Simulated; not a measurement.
Reactions of `C[Se]B(Cl)Cl`.

Gas-phase electronic energies from the program, PBE0-D4/def2-TZVP geometries. CBS: MP2 limit from def2 TZ/QZ plus the TZ coupled-cluster correction, frozen cores. This one scheme is used for every species, atoms too. Functionals use def2-TZVPP. No spin–orbit coupling; open shells (•) take unrestricted orbitals. Spin–orbit coupling would lower the free atoms: a little for B, C, Cl; clearly for Se. For Ge, Se outer-core shells are correlated without core-valence functions, so the limit isn't a true one: a few kJ/mol of doubt a bond, and 10 to 20 or more in all where bonds break to atoms. Scalar relativity is left out up to krypton. Each species was taken in one conformer, which may not be the lowest.

| reaction | r2SCAN-D4 (kJ/mol) | CCSD(T)/CBS(def2) (kJ/mol) |
| --- | --- | --- |
| `C[Se]B(Cl)Cl` + `O[SiH3]` → `[SiH3]OB(Cl)Cl` + `C[SeH]` | -59 | -57 |
| `C[Se]B(Cl)Cl` + H₂ → `ClBCl` + `C[SeH]` | 59 | 55 |
| `C[Se]B(Cl)Cl` + H₂ → `C[Se]BCl` + HCl | 65 | 58 |
| `C[Se]B(Cl)Cl` + `OCF` → `C[Se]C(O)F` + `ClBCl` | 117 | 118 |
| `C[Se]B(Cl)Cl` + CH₃SH → `CSB(Cl)Cl` + `C[SeH]` | -9 | -5 |
| `C[Se]B(Cl)Cl` + H₂ → `ClB(Cl)[SeH]` + CH₄ | -65 | -63 |
| `C[Se]B(Cl)Cl` + `[CH3][GeH]([F])[Cl]` → `C[Se][Ge]([CH3])([F])[Cl]` + `ClBCl` | 8 | 7 |
| `C[Se]B(Cl)Cl` → B• + C• + 2 Cl• + 3 H• + Se• | 2863 | 2822 |
| `C[Se]B(Cl)Cl` + `CCO` → `CCOB(Cl)Cl` + `C[SeH]` | -66 | -63 |

Largest T1 diagnostic: 0.014, for B•.

Wall-clock times of runs on species here (2 to 12 atoms): PBE0-D4/def2-TZVPP single point (18 runs), 0.05 to 39 s each on 2 to 4 threads, plus one NVIDIA H100 GPU for one of the runs; PBE0-D4/def2-TZVP vibrational analysis (15 runs), 0.15 s to 2.1 min each on 2 to 4 threads. They ran on various AMD EPYC, Arm Neoverse and Intel Xeon processors (where recorded). Some hosts and some GPUs were shared with other jobs. The program was a development build.
